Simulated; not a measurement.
**Nudged elastic band run: H2O2SSe**

Input:

```yaml
crystal:
  periodic: [false, false, false]
  atoms:
    - { symbol: O, position_ang: [-0.299966, 2.015149, -0.301903] }
    - { symbol: Se, position_ang: [0.93118, 0.74434, -0.740732] }
    - { symbol: O, position_ang: [0.873956, -0.402068, 0.729156] }
    - { symbol: S, position_ang: [-0.436558, -1.513547, 0.863801] }
    - { symbol: H, position_ang: [-1.155115, 1.683248, -0.649624] }
    - { symbol: H, position_ang: [0.086503, -2.527112, 0.099291] }
basis:
  gaussian: { orbitals: def2-SVP }
hamiltonian:
  xc: revpbe
neb:
  order_check: false
  images: 5
  f_tol: 0.05
  max_iterations: 60
  final_atoms:
    - { symbol: O, position_ang: [-0.52134898, 1.5246376, -1.10769633] }
    - { symbol: Se, position_ang: [0.77194532, 1.19892179, 0.18822424] }
    - { symbol: O, position_ang: [0.7595431, -1.95548916, 0.47269417] }
    - { symbol: S, position_ang: [0.14582163, -0.57371605, 1.27649141] }
    - { symbol: H, position_ang: [-1.23823157, 1.99575845, -0.6332967] }
    - { symbol: H, position_ang: [0.08227051, -2.19010264, -0.1964278] }
  initial_path:
    images:
      - { positions_ang: [[-0.299966, 2.015149, -0.301903], [0.93118, 0.74434, -0.740732], [0.873956, -0.402068, 0.729156], [-0.436558, -1.513547, 0.863801], [-1.155115, 1.683248, -0.649624], [0.086503, -2.527112, 0.099291]] }
      - { positions_ang: [[-0.2514426, 1.98078819, -0.27627752], [0.88386295, 0.68569574, -0.78932801], [0.76862882, -0.48931037, 0.6463314], [-0.51903348, -1.59221097, 0.75446726], [-1.13048579, 1.74309053, -0.59439232], [0.24847011, -2.32804312, 0.25918819]] }
      - { positions_ang: [[-0.20291921, 1.94642738, -0.25065203], [0.83654589, 0.62705148, -0.83792403], [0.66330164, -0.57655275, 0.5635068], [-0.60150897, -1.67087495, 0.64513352], [-1.10585658, 1.80293306, -0.53916064], [0.41043721, -2.12897423, 0.41908538]] }
      - { positions_ang: [[-0.15439581, 1.91206657, -0.22502655], [0.78922884, 0.56840722, -0.88652004], [0.55797447, -0.66379512, 0.4806822], [-0.68398445, -1.74953892, 0.53579978], [-1.08122737, 1.86277559, -0.48392896], [0.57240432, -1.92990535, 0.57898256]] }
      - { positions_ang: [[-0.27671353, 1.78292358, -0.51924981], [0.78346767, 0.77857875, -0.52827195], [0.62516401, -1.0943598, 0.47801952], [-0.40738242, -1.35759796, 0.78269699], [-1.1335621, 1.90710321, -0.5337182], [0.40902638, -2.01663778, 0.32051244]] }
      - { positions_ang: [[-0.39903126, 1.65378059, -0.81347307], [0.77770649, 0.98875027, -0.17002385], [0.69235355, -1.52492448, 0.47535685], [-0.1307804, -0.965657, 1.0295942], [-1.18589684, 1.95143083, -0.58350745], [0.24564845, -2.10337021, 0.06204232]] }
      - { positions_ang: [[-0.52134898, 1.5246376, -1.10769633], [0.77194532, 1.19892179, 0.18822424], [0.7595431, -1.95548916, 0.47269417], [0.14582163, -0.57371605, 1.27649141], [-1.23823157, 1.99575845, -0.6332967], [0.08227051, -2.19010264, -0.1964278]] }
```

Launched with:

```bash
$ dft run input.yaml --threads 2 --pin off --max-ram 3072MiB --backend cpu --events-out ev --progress --plain --runs-dir out
```

Output, in part (warnings, iteration lines):

```
NEB end point (image 0): max|allowed force component| = 1.149e-2 eV/Å (the criterion of neb.relax_end_points is 1.000e-2)
NEB end point (image 6): max|allowed force component| = 1.577e-2 eV/Å (the criterion of neb.relax_end_points is 1.000e-2)
NEB iter   1: max|band force component| = 8.780e1 eV/Å  barrier→ = 25.4996 eV  barrier← = 26.5824 eV  Δτ_max = 0.1950 Å  (380 SCF iters)
NEB iter   2: max|band force component| = 2.231e1 eV/Å  barrier→ = 7.9638 eV  barrier← = 9.0466 eV  Δτ_max = 0.1935 Å  (206 SCF iters)
NEB iter   3: max|band force component| = 1.250e1 eV/Å  barrier→ = 5.6068 eV  barrier← = 6.6897 eV  Δτ_max = 0.1960 Å  (164 SCF iters)
NEB iter   4: max|band force component| = 5.886e0 eV/Å  barrier→ = 4.0661 eV  barrier← = 5.1490 eV  Δτ_max = 0.1984 Å  (185 SCF iters)
NEB iter   5: max|band force component| = 2.525e0 eV/Å  barrier→ = 3.0032 eV  barrier← = 4.0860 eV  Δτ_max = 0.1930 Å  (179 SCF iters)
NEB iter   6: max|band force component| = 2.118e0 eV/Å  barrier→ = 2.6788 eV  barrier← = 3.7616 eV  Δτ_max = 0.1940 Å  (175 SCF iters)
NEB iter   7: max|band force component| = 2.057e0 eV/Å  barrier→ = 2.4012 eV  barrier← = 3.4840 eV  Δτ_max = 0.2000 Å  (177 SCF iters)
NEB iter   8: max|band force component| = 1.472e0 eV/Å  barrier→ = 1.9783 eV  barrier← = 3.0611 eV  Δτ_max = 0.2000 Å  (175 SCF iters)
NEB iter   9: max|band force component| = 3.577e0 eV/Å  barrier→ = 1.7820 eV  barrier← = 2.8649 eV  Δτ_max = 0.0983 Å  (166 SCF iters)
NEB iter  10: max|band force component| = 2.312e0 eV/Å  barrier→ = 1.5643 eV  barrier← = 2.6471 eV  Δτ_max = 0.0969 Å  (162 SCF iters)
NEB iter  11: max|band force component| = 1.194e0 eV/Å  barrier→ = 1.3373 eV  barrier← = 2.4201 eV  Δτ_max = 0.0996 Å  (159 SCF iters)
NEB iter  12: max|band force component| = 1.187e0 eV/Å  barrier→ = 1.3478 eV  barrier← = 2.4306 eV  Δτ_max = 0.0997 Å  (158 SCF iters)
NEB iter  13: max|band force component| = 1.434e0 eV/Å  barrier→ = 1.3926 eV  barrier← = 2.4754 eV  Δτ_max = 0.0997 Å  (158 SCF iters)
NEB iter  14: max|band force component| = 1.519e0 eV/Å  barrier→ = 1.3992 eV  barrier← = 2.4820 eV  Δτ_max = 0.2000 Å  (160 SCF iters)
NEB iter  15: max|band force component| = 1.189e0 eV/Å  barrier→ = 1.3764 eV  barrier← = 2.4592 eV  Δτ_max = 0.2000 Å  (171 SCF iters)
NEB iter  16: max|band force component| = 1.368e0 eV/Å  barrier→ = 1.4273 eV  barrier← = 2.5101 eV  Δτ_max = 0.1002 Å  (174 SCF iters)
NEB iter  17: max|band force component| = 1.068e0 eV/Å  barrier→ = 1.3749 eV  barrier← = 2.4577 eV  Δτ_max = 0.0982 Å  (169 SCF iters)
NEB iter  18: max|band force component| = 1.135e0 eV/Å  barrier→ = 1.6601 eV  barrier← = 2.7429 eV  Δτ_max = 0.0998 Å  (167 SCF iters)
NEB iter  19: max|band force component| = 1.333e0 eV/Å  barrier→ = 1.9622 eV  barrier← = 3.0451 eV  Δτ_max = 0.1986 Å  (171 SCF iters)
NEB iter  20: max|band force component| = 1.401e0 eV/Å  barrier→ = 2.5148 eV  barrier← = 3.5976 eV  Δτ_max = 0.2000 Å  (184 SCF iters)
NEB iter  21: max|band force component| = 1.562e0 eV/Å  barrier→ = 2.9423 eV  barrier← = 4.0251 eV  Δτ_max = 0.2000 Å  (185 SCF iters)
NEB iter  22: max|band force component| = 1.732e0 eV/Å  barrier→ = 3.0135 eV  barrier← = 4.0964 eV  Δτ_max = 0.1004 Å  (176 SCF iters)
NEB iter  23: max|band force component| = 1.590e0 eV/Å  barrier→ = 2.8399 eV  barrier← = 3.9228 eV  Δτ_max = 0.1003 Å  (181 SCF iters)
NEB iter  24: max|band force component| = 1.858e0 eV/Å  barrier→ = 2.5398 eV  barrier← = 3.6226 eV  Δτ_max = 0.2000 Å  (177 SCF iters)
NEB iter  25: max|band force component| = 2.445e0 eV/Å  barrier→ = 2.2654 eV  barrier← = 3.3482 eV  Δτ_max = 0.0997 Å  (180 SCF iters)
NEB iter  26: max|band force component| = 1.353e0 eV/Å  barrier→ = 2.0909 eV  barrier← = 3.1737 eV  Δτ_max = 0.0996 Å  (178 SCF iters)
NEB iter  27: max|band force component| = 7.492e-1 eV/Å  barrier→ = 1.9692 eV  barrier← = 3.0521 eV  Δτ_max = 0.1996 Å  (173 SCF iters)
NEB iter  28: max|band force component| = 9.068e-1 eV/Å  barrier→ = 2.1081 eV  barrier← = 3.1909 eV  Δτ_max = 0.1961 Å  (200 SCF iters)
NEB iter  29: max|band force component| = 9.853e-1 eV/Å  barrier→ = 2.2555 eV  barrier← = 3.3383 eV  Δτ_max = 0.1977 Å  (193 SCF iters)
NEB iter  30: max|band force component| = 2.490e0 eV/Å  barrier→ = 2.1334 eV  barrier← = 3.2162 eV  Δτ_max = 0.0991 Å  (197 SCF iters)
NEB iter  31: max|band force component| = 1.726e0 eV/Å  barrier→ = 2.0465 eV  barrier← = 3.1293 eV  Δτ_max = 0.0991 Å  (176 SCF iters)
NEB iter  32: max|band force component| = 5.269e-1 eV/Å  barrier→ = 1.9205 eV  barrier← = 3.0033 eV  Δτ_max = 0.1956 Å  (190 SCF iters)
NEB iter  33: max|band force component| = 5.336e-1 eV/Å  barrier→ = 1.8763 eV  barrier← = 2.9591 eV  Δτ_max = 0.0987 Å  (208 SCF iters)
NEB iter  34: max|band force component| = 6.699e-1 eV/Å  barrier→ = 1.8607 eV  barrier← = 2.9435 eV  Δτ_max = 0.0501 Å  (201 SCF iters)
NEB iter  35: max|band force component| = 5.491e-1 eV/Å  barrier→ = 1.8244 eV  barrier← = 2.9072 eV  Δτ_max = 0.0499 Å  (186 SCF iters)
NEB iter  36: max|band force component| = 4.724e-1 eV/Å  barrier→ = 1.7943 eV  barrier← = 2.8771 eV  CI = image 2  Δτ_max = 0.0985 Å  (224 SCF iters)
NEB iter  37: max|band force component| = 5.904e-1 eV/Å  barrier→ = 1.8095 eV  barrier← = 2.8923 eV  CI = image 2  Δτ_max = 0.1007 Å  (221 SCF iters)
NEB iter  38: max|band force component| = 8.606e-1 eV/Å  barrier→ = 1.7610 eV  barrier← = 2.8439 eV  CI = image 2  Δτ_max = 0.0502 Å  (188 SCF iters)
NEB iter  39: max|band force component| = 8.539e-1 eV/Å  barrier→ = 1.7164 eV  barrier← = 2.7993 eV  CI = image 2  Δτ_max = 0.0496 Å  (183 SCF iters)
NEB iter  40: max|band force component| = 7.466e-1 eV/Å  barrier→ = 1.7034 eV  barrier← = 2.7862 eV  CI = image 2  Δτ_max = 0.0983 Å  (169 SCF iters)
NEB iter  41: max|band force component| = 5.418e-1 eV/Å  barrier→ = 1.7011 eV  barrier← = 2.7840 eV  CI = image 2  Δτ_max = 0.2000 Å  (181 SCF iters)
NEB iter  42: max|band force component| = 1.794e0 eV/Å  barrier→ = 1.6604 eV  barrier← = 2.7432 eV  CI = image 3  Δτ_max = 0.0990 Å  (185 SCF iters)
NEB iter  43: max|band force component| = 1.138e0 eV/Å  barrier→ = 1.6678 eV  barrier← = 2.7506 eV  CI = image 3  Δτ_max = 0.2000 Å  (188 SCF iters)
NEB iter  44: max|band force component| = 9.741e-1 eV/Å  barrier→ = 1.6776 eV  barrier← = 2.7604 eV  CI = image 3  Δτ_max = 0.1998 Å  (201 SCF iters)
NEB iter  45: max|band force component| = 8.373e-1 eV/Å  barrier→ = 1.6809 eV  barrier← = 2.7638 eV  CI = image 3  Δτ_max = 0.1970 Å  (197 SCF iters)
NEB iter  46: max|band force component| = 5.994e-1 eV/Å  barrier→ = 1.6812 eV  barrier← = 2.7640 eV  CI = image 3  Δτ_max = 0.1948 Å  (212 SCF iters)
NEB iter  47: max|band force component| = 3.238e-1 eV/Å  barrier→ = 1.6729 eV  barrier← = 2.7558 eV  CI = image 3  Δτ_max = 0.1965 Å  (193 SCF iters)
NEB iter  48: max|band force component| = 4.321e-1 eV/Å  barrier→ = 1.6437 eV  barrier← = 2.7265 eV  CI = image 3  Δτ_max = 0.1004 Å  (195 SCF iters)
NEB iter  49: max|band force component| = 3.216e-1 eV/Å  barrier→ = 1.6469 eV  barrier← = 2.7298 eV  CI = image 3  Δτ_max = 0.1004 Å  (178 SCF iters)
NEB iter  50: max|band force component| = 3.060e-1 eV/Å  barrier→ = 1.6594 eV  barrier← = 2.7422 eV  CI = image 3  Δτ_max = 0.2000 Å  (174 SCF iters)
NEB iter  51: max|band force component| = 2.527e-1 eV/Å  barrier→ = 1.6673 eV  barrier← = 2.7501 eV  CI = image 3  Δτ_max = 0.2000 Å  (188 SCF iters)
NEB iter  52: max|band force component| = 2.218e-1 eV/Å  barrier→ = 1.6673 eV  barrier← = 2.7501 eV  CI = image 3  Δτ_max = 0.0892 Å  (173 SCF iters)
NEB iter  53: max|band force component| = 1.409e-1 eV/Å  barrier→ = 1.6667 eV  barrier← = 2.7495 eV  CI = image 3  Δτ_max = 0.0769 Å  (166 SCF iters)
NEB iter  54: max|band force component| = 8.509e-2 eV/Å  barrier→ = 1.6655 eV  barrier← = 2.7484 eV  CI = image 3  Δτ_max = 0.0322 Å  (164 SCF iters)
NEB iter  55: max|band force component| = 6.135e-2 eV/Å  barrier→ = 1.6647 eV  barrier← = 2.7476 eV  CI = image 3  Δτ_max = 0.0860 Å  (159 SCF iters)
NEB iter  56: max|band force component| = 1.028e-1 eV/Å  barrier→ = 1.6631 eV  barrier← = 2.7459 eV  CI = image 3  Δτ_max = 0.0429 Å  (162 SCF iters)
NEB iter  57: max|band force component| = 8.348e-2 eV/Å  barrier→ = 1.6620 eV  barrier← = 2.7448 eV  CI = image 3  Δτ_max = 0.0429 Å  (161 SCF iters)
NEB iter  58: max|band force component| = 6.791e-2 eV/Å  barrier→ = 1.6608 eV  barrier← = 2.7436 eV  CI = image 3  Δτ_max = 0.0430 Å  (161 SCF iters)
NEB iter  59: max|band force component| = 5.719e-2 eV/Å  barrier→ = 1.6602 eV  barrier← = 2.7431 eV  CI = image 3  Δτ_max = 0.0427 Å  (168 SCF iters)
NEB iter  60: max|band force component| = 6.717e-2 eV/Å  barrier→ = 1.6613 eV  barrier← = 2.7441 eV  CI = image 3  Δτ_max = 0.0214 Å  (169 SCF iters)
Error: NEB band did not converge after 60 iterations: max|band force component| = 6.72e-2 eV/Å (threshold 5.0e-2); raise `neb.max_iterations` in a new run, which can start from the last band evaluated (`neb.initial_path`, with `crystal.atoms` and `neb.final_atoms` set to its first and last images), …
```

The run ended unconverged. The band didn't meet its force threshold, so its energies are provisional: the largest band force was still 0.07 eV/Å, and over the last iterations the top stayed at 1.66 eV. Neighbouring images lie up to 2.1 Å apart, so the band is torn or far too coarse. The orbitals stay closed-shell, which can raise the energy where a bond breaks towards radicals; this wasn't checked here.

Final band (atoms are numbered from 1 in the order of the input):

| image | path coordinate (Å) | energy (kcal/mol) | Se2–O3 (Å) | S4–H6 (Å) | Se2–S4 (Å) |
| --- | --- | --- | --- | --- | --- |
| 0 | 0.00 | 0.0 | 1.86 | 1.37 | 3.09 |
| 1 | 2.06 | 0.5 | 1.85 | 1.37 | 3.05 |
| 2 | 4.11 | 25.7 | 2.12 | 2.54 | 3.24 |
| 3 | 6.17 | 38.3 | 3.11 | 3.06 | 4.33 |
| 4 | 7.86 | 28.3 | 2.86 | 2.22 | 3.84 |
| 5 | 9.55 | -5.2 | 2.89 | 2.05 | 2.33 |
| 6 | 11.23 | -25.0 | 3.17 | 2.19 | 2.17 |

Run time: 2.2 min on 2 threads of AMD EPYC 9R45 96-Core Processor (Zen 5), on a shared host, peak memory 0.19 GiB.
